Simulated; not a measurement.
Reactions of CH8AlGeN (`[NH2][AlH][CH2][GeH3]`).

Program: an electronic-structure code. Geometries: PBE0-D4/def2-TZVP. ΔE: electronic, gas phase. CCSD(T)/CBS is the MP2 limit (def2-TZVPP, def2-QZVPP) plus CCSD(T) − MP2 in def2-TZVPP, frozen cores. This one scheme is used for every species. For Br, Ge outer-core shells are correlated without core-valence functions, which leaves a few kJ/mol of doubt a bond. Scalar relativity is left out up to krypton. One conformer a species, not always the lowest. Close contacts that the SMILES don't draw, and that count in the energies: Br···Al 2.84 Å in `[NH2][AlH][CH2]Br`.

Problem. Order these by ΔE at CCSD(T)/CBS, lowest first. (Estimate.)
A. `[NH2][AlH][CH2][GeH3]` + `[Cl][Al]([Cl])[Br]` → `[Cl][Al]([Cl])[GeH3]` + `[NH2][AlH][CH2]Br`
B. `[NH2][AlH][CH2][GeH3]` + `NO` → `[NH2][AlH][NH2]` + `O[CH2][GeH3]`
C. `[NH2][AlH][CH2][GeH3]` + `[CH3][AlH][SiH3]` → `[CH3][AlH][GeH3]` + `[NH2][AlH][CH2][SiH3]`
D. `[NH2][AlH][CH2][GeH3]` + `BF` → `FB[CH2][GeH3]` + `[NH2][AlH2]`
E. `[NH2][AlH][CH2][GeH3]` + `[SiH3]SS` → `S[S][GeH3]` + `[NH2][AlH][CH2][SiH3]`
F. `[NH2][AlH][CH2][GeH3]` + `BN=C` → `C=N[BH][AlH][NH2]` + `[CH3][GeH3]`
G. `[NH2][AlH][CH2][GeH3]` + `[NH2][ZnH]` → `[AlH2][CH2][GeH3]` + `[NH2][Zn][NH2]`
H. `[NH2][AlH][CH2][GeH3]` + `FBO[SiH2][SiH3]` → `[NH2][AlH][O][SiH2][SiH3]` + `FB[CH2][GeH3]`

Solution. B (-200.8 kJ/mol), C (-38.6 kJ/mol), H (-24.6 kJ/mol), D (-14.5 kJ/mol), E (-2.0 kJ/mol), F (+24.5 kJ/mol), G (+86.6 kJ/mol), A (+172.2 kJ/mol).

Largest T1 diagnostic: 0.017, for `C=N[BH][AlH][NH2]`.

Wall times of runs on species here (4 to 13 atoms): PBE0-D4/def2-TZVPP single point (23 runs), 0.3 to 11 s each; PBE0-D4/def2-TZVP vibrational analysis (20 runs), 2.1 s to 3.4 min each. They ran on 2 to 4 threads of various AMD EPYC, Arm Neoverse and Intel Xeon processors (where recorded). Some hosts were shared, so the times are rough. The program was a development build.
